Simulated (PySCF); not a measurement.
## Computed properties of Ga(F)2(vinyl) (C₂H₃F₂Ga), SMILES C=[CH][Ga]([F])[F]

Ga(F)2(vinyl) (C2H3F2Ga), SMILES C=[CH][Ga]([F])[F]. Geometry optimised at TPSSh-D3(BJ)/def2-SVP. The structure was generated by enumeration; whether it is a known compound was not checked. One conformer was computed; it need not be the lowest. All values are computed for the isolated molecule unless a solvent is named; none is compared with measurement here.

**Structure.** The optimised structure has Cs symmetry. All 18 harmonic modes at TPSSh-D3(BJ)/def2-SVP (PySCF) are real, so it is a minimum. With heavy atoms numbered as in [Ga:1]([F:2])([F:3])[CH:4]=[CH2:5], the shortest bond between them is C4–C5 at 1.343 Å and the longest Ga1–C4 at 1.929 Å.

**Vibrations.** The strongest infrared lines (harmonic, unscaled, degenerate partners summed) lie at 700 cm⁻¹ (81 km/mol, F 71 %, Ga 22 %), 721 cm⁻¹ (77 km/mol, F 73 %, Ga 27 %), 482 cm⁻¹ (39 km/mol, H 66 %, C 30 %). The softest mode is at 79 cm⁻¹ and the zero-point energy is 28.9 kcal/mol.

**Electronic structure.** r2SCAN/def2-TZVP (PySCF) places the frontier levels at -7.97 and -2.49 eV, a gap of 5.48 eV, and gives a dipole moment of 3.65 D and a mean polarisability of 47.6 bohr³. PBE/def2-TZVP (PySCF) at the same geometry gives -7.74 and -2.67 eV, so its gap is 0.41 eV narrower. An orbital gap is neither the optical nor the fundamental gap.

**Excitations.** TDDFT-ωB97X/def2-SVPD (PySCF) has S1 at 6.33 eV (196 nm, f = 0.008, weak); the most intense of the 10 singlets computed lies at 6.81 eV (f = 0.30). T1 (TDA) is at 4.18 eV. TDDFT-PBE/def2-SVPD (PySCF) puts S1 at 5.55 eV. No vertical singlet excitation falls in the visible range (under 3.1 eV).

**NMR.** GIAO shifts at B3LYP/pcSseg-1 (PySCF) (non-relativistic, atoms alike by connectivity averaged): ¹³C from 137.4 to 160.3 ppm against TMS; ¹H from 6.4 to 7.1 ppm against TMS; ¹⁹F at -163.1 ppm against CFCl3.
